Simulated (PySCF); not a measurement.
C$_{7}$H$_{11}$Pt, charge +1, singlet, at a GFN2-xTB geometry (such geometries of metal compounds can be far from the true shape) (the multiplicity is a formal guess) (core potentials on Pt); DF-SVWN5/def2-SV(P) in PySCF.

Here is a job for PySCF.
```python
from pyscf import gto, scf, dft

mol = gto.Mole()
mol.atom = '''
    Pt    0.18897806    0.28858769    0.06648995
    C    -0.09229954   -2.02693732    0.24863495
    C    -0.34393704   -1.36712633   -1.03817772
    C    -1.66776499   -0.74282498   -0.93263288
    C    -2.07078205   -0.85302891    0.37373166
    C    -1.09345188   -1.64866563    1.10667876
    H     0.71721334   -2.71085495    0.44497825
    H     0.14741562   -1.62608820   -1.97368318
    H    -2.21923815   -0.31707313   -1.75486836
    H    -2.99762258   -0.49683987    0.79173137
    H    -1.20868110   -1.95420321    2.13336588
    C     2.14858202    0.51393069    0.50083854
    H     2.51138901   -0.42968522    0.91353793
    H     2.14624269    1.28583831    1.28563800
    H     2.80267380    0.83013717   -0.30928058
    C     0.24439063    2.07033370   -0.87778736
    H    -0.12422779    2.72831107   -0.07187247
    H    -0.47061185    2.07416041   -1.70256880
    H     1.20673547    2.43236986   -1.23090979
'''
mol.basis = 'def2-sv(p)'
mol.ecp = {'Pt': 'def2-sv(p)'}
mol.charge = 1
mol.verbose = 4
mol.build()

mf = dft.RKS(mol)
mf.xc = 'lda,vwn'
mf.grids.level = 0
mf = mf.density_fit(auxbasis='def2-universal-jkfit')
mf.kernel()
mf.analyze()
```

Output, abridged:

```
PySCF version 2.14.0

[INPUT] verbose = 4
[INPUT] num. atoms = 19
[INPUT] num. electrons = 70
[INPUT] charge = 1
[INPUT] spin (= nelec alpha-beta = 2S) = 0
[INPUT] symmetry False subgroup None
[INPUT] Mole.unit = angstrom
[INPUT] Symbol           X                Y                Z      unit          X                Y                Z       unit  Magmom
[...]
nuclear repulsion = 479.240559881732
number of shells = 75
number of NR pGTOs = 262
number of NR cGTOs = 145
basis = def2-sv(p)
ecp = {'Pt': 'def2-sv(p)'}

******** <class 'pyscf.df.df_jk.DFRKS'> ********
method = DFRKS
initial guess = minao
damping factor = 0
level_shift factor = 0
DIIS = <class 'pyscf.scf.diis.CDIIS'>
diis_start_cycle = 1
diis_space = 8
diis_damp = 0
SCF conv_tol = 1e-09
SCF conv_tol_grad = None
SCF max_cycles = 50
direct_scf = False
XC library pyscf.dft.libxc version 7.1.2
    S. Lehtola, C. Steigemann, M. J. T. Oliveira, and M. A. L. Marques,  SoftwareX 7, 1–5 (2018)
XC functionals = lda,vwn
    P. A. M. Dirac,  Math. Proc. Cambridge Philos. Soc. 26, 376 (1930)
    F. Bloch,  Z. Phys. 57, 545 (1929)
    S. H. Vosko, L. Wilk, and M. Nusair,  Can. J. Phys. 58, 1200 (1980)
radial grids:
    Treutler-Ahlrichs [JCP 102, 346 (1995); DOI:10.1063/1.469408] (M4) radial grids

becke partition: Becke, JCP 88, 2547 (1988); DOI:10.1063/1.454033
pruning grids: <function nwchem_prune>
grids dens level: 0
symmetrized grids: False
atomic radii adjust function: <function treutler_atomic_radii_adjust>
small_rho_cutoff = 0
Set gradient conv threshold to 3.16228e-05
Initial guess from minao.
tot grids = 17688
init E= -378.709042916742
[...]
cycle= 1 E= -388.239869370441  delta_E= -9.53  |g|= 1.99  |ddm|= 9.79
[...]
cycle= 2 E= -360.953309271982  delta_E= 27.3  |g|= 6.59  |ddm|= 37.9
[...]
cycle= 3 E= -388.818830178899  delta_E= -27.9  |g|= 1.28  |ddm|=   38
[...]
cycle= 4 E= -389.002168741588  delta_E= -0.183  |g|= 1.15  |ddm|= 3.34
[...]
cycle= 5 E= -389.19121759729  delta_E= -0.189  |g|= 0.95  |ddm|= 2.42
[...]
cycle= 6 E= -389.401780400312  delta_E= -0.211  |g|= 0.172  |ddm|= 1.07
[...]
cycle= 7 E= -389.407569085738  delta_E= -0.00579  |g|= 0.0911  |ddm|= 0.348
[...]
cycle= 8 E= -389.409440214409  delta_E= -0.00187  |g|= 0.0341  |ddm|= 0.158
[...]
cycle= 9 E= -389.409721015334  delta_E= -0.000281  |g|= 0.0109  |ddm|= 0.0527
[...]
cycle= 10 E= -389.409741597742  delta_E= -2.06e-05  |g|= 0.00599  |ddm|= 0.0175
[...]
cycle= 11 E= -389.409752596858  delta_E= -1.1e-05  |g|= 0.000422  |ddm|= 0.00874
[...]
cycle= 12 E= -389.409752625803  delta_E= -2.89e-08  |g|= 0.000289  |ddm|= 0.0012
[...]
cycle= 13 E= -389.409752637638  delta_E= -1.18e-08  |g|= 0.000204  |ddm|= 0.000687
[...]
cycle= 14 E= -389.409752650088  delta_E= -1.25e-08  |g|= 1.95e-05  |ddm|= 0.000313
[...]
cycle= 15 E= -389.409752650115  delta_E= -2.68e-11  |g|= 1.75e-05  |ddm|= 7.1e-05
[...]
Extra cycle  E= -389.409752649173  delta_E= 9.42e-10  |g|= 5.89e-05  |ddm|= 0.0001
converged SCF energy = -389.409752649173
**** SCF Summaries ****
Total Energy =                        -389.409752649172560
Nuclear Repulsion Energy =             479.240559881732338
One-electron Energy =                -1512.339722153659068
Two-electron Energy =                  643.689409622754170
Two-electron Coulomb Energy =          694.188135996278675
DFT Exchange-Correlation Energy =      -50.498726373524491
HOMO-LUMO gap [eV] =                     1.854051989406837
**** MO energy ****
[...]
WARN: System has nonzero charge 1; the dipole moment is origin-dependent.
Location of origin: [0. 0. 0.]

Dipole moment(X, Y, Z, Debye): -1.49735, -1.82070, -0.14039
```
